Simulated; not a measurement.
Consider the redistribution: `C[O][GeH]([F])[AlH2]` + `OC(S)O[SiH3]` → `[AlH2][CH](S)O[SiH3]` + `C[O][GeH]([OH])[F]`.

Gas-phase electronic energies from the program, PBE0-D4/def2-TZVP geometries. CBS: MP2 limit from def2 TZ/QZ plus the TZ coupled-cluster correction, frozen cores. DFT in def2-TZVPP. For Ge outer-core shells are correlated without core-valence functions, which leaves a few kJ/mol of doubt a bond. Scalar relativity is left out up to krypton. One conformer a species, not always the lowest. Close contacts that the SMILES don't draw, and that count in the energies: S···Al 2.50 Å in `[AlH2][CH](S)O[SiH3]`.

Problem. Is it downhill or uphill in electronic energy at CCSD(T)/CBS, and by how much? (An estimate is asked.)

Solution. The program gave: Downhill: ΔE = -21.4 kcal/mol.

Problem. What do these levels give: ωB97M-V, B2PLYP, PBE, CCSD(T)/def2-TZVPP, SCS-MP2/def2-QZVPP, MP2/CBS(def2)? (An estimate is asked.)

Solution. The calculation gave: ωB97M-V -20.5, B2PLYP -20.9, PBE -18.5, CCSD(T)/def2-TZVPP -21.7, SCS-MP2/def2-QZVPP -22.9, MP2/CBS(def2) -24.0 kcal/mol.

Largest T1 diagnostic among the species: 0.013.

The D4 term adds −1.0 kcal/mol with B3LYP and −0.5 kcal/mol with PBE0; it sums over pairs of atoms, weighted by their polarisabilities, and B3LYP, whose exchange is more repulsive, gets the larger term. In def2-TZVPP, CCSD(T) changes the Hartree–Fock value by −3.8 kcal/mol (the triples alone add −1.0 kcal/mol) and MP2 changes it by −6.4 kcal/mol.

B3LYP here is the variant with VWN-RPA as its local correlation; programs differ in this.

Wall times of runs on species here (10 to 12 atoms): PBE0-D4/def2-TZVPP single point (4 runs), 1.4 to 4 s each on 2 to 4 threads; PBE0-D4/def2-TZVP vibrational analysis (3 runs), 74 s to 2.9 min each on 4 threads. They ran on various AMD EPYC and Intel Xeon processors. The hosts were shared with other jobs. The program was a development build.
